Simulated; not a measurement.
Values are calculated unless marked as measured or tabulated.
All-electron atom: Rg in [Rn] 5f14 6d10 7s1 (a chosen configuration; the ground configuration is not known).

Code: a radial shooting solver on a logarithmic mesh with Libxc functionals. Model: Dirac Kohn-Sham, exchange-only B88, spin-unpolarised, spherical densities, point nucleus.

Energy parts (eV):
part                   energy
total             -1261036.00
kinetic            1824509.00
electron-nucleus  -3517324.94
Hartree             450525.78
exchange            -18745.85

Orbitals (lengths in bohr, moments of r in powers of bohr; r(90%) holds 90 % of the orbital's charge):
\begin{tabular}{lrrrrr}
orbital & occ. & eigenvalue (eV) & r(90%) & <r^2> & <r> \\ \hline
1s1/2 & 2 & -188174.8 & 0.0189 & 0.0001432 & 0.009897 \\
2s1/2 & 2 & -38065.62 & 0.0658 & 0.002043 & 0.04070 \\
2p1/2 & 2 & -36846.43 & 0.0558 & 0.001331 & 0.03180 \\
2p3/2 & 4 & -26487.95 & 0.0735 & 0.002485 & 0.04509 \\
3s1/2 & 2 & -10154.79 & 0.161 & 0.01353 & 0.1080 \\
3p1/2 & 2 & -9617.386 & 0.154 & 0.01190 & 0.1002 \\
3p3/2 & 4 & -7116.954 & 0.186 & 0.01791 & 0.1239 \\
3d3/2 & 4 & -6364.299 & 0.165 & 0.01311 & 0.1056 \\
3d5/2 & 6 & -5935.021 & 0.173 & 0.01463 & 0.1121 \\
4s1/2 & 2 & -2876.178 & 0.333 & 0.06102 & 0.2320 \\
4p1/2 & 2 & -2625.022 & 0.332 & 0.05957 & 0.2282 \\
4p3/2 & 4 & -1915.617 & 0.392 & 0.08388 & 0.2716 \\
4d3/2 & 4 & -1550.878 & 0.388 & 0.07975 & 0.2631 \\
4d5/2 & 6 & -1436.006 & 0.404 & 0.08665 & 0.2746 \\
4f5/2 & 6 & -956.9692 & 0.387 & 0.07450 & 0.2540 \\
4f7/2 & 8 & -923.3207 & 0.394 & 0.07754 & 0.2594 \\
5s1/2 & 2 & -732.4457 & 0.648 & 0.2372 & 0.4602 \\
5p1/2 & 2 & -623.2416 & 0.666 & 0.2479 & 0.4694 \\
5p3/2 & 4 & -421.8691 & 0.786 & 0.3462 & 0.5553 \\
5d3/2 & 4 & -270.2526 & 0.849 & 0.3932 & 0.5889 \\
5d5/2 & 6 & -241.8109 & 0.886 & 0.4284 & 0.6149 \\
6s1/2 & 2 & -125.3049 & 1.34 & 1.006 & 0.9499 \\
6p1/2 & 2 & -87.3362 & 1.45 & 1.169 & 1.022 \\
5f5/2 & 6 & -64.2606 & 1.09 & 0.6111 & 0.7238 \\
5f7/2 & 8 & -58.4441 & 1.12 & 0.6422 & 0.7417 \\
6p3/2 & 4 & -47.1002 & 1.82 & 1.803 & 1.267 \\
7s1/2 & 1 & -7.7334 & 3.84 & 7.649 & 2.587 \\
6d3/2 & 4 & -7.1871 & 2.73 & 3.709 & 1.772 \\
6d5/2 & 6 & -4.4916 & 3.09 & 4.655 & 1.968 \\
\end{tabular}

The highest occupied level is 6d5/2 at -4.492 eV. The density falls to 0.001 e/bohr^3 at r = 4.42 bohr.

The calculation behind this took 0.3 s (wall time) on one thread (processor not recorded).
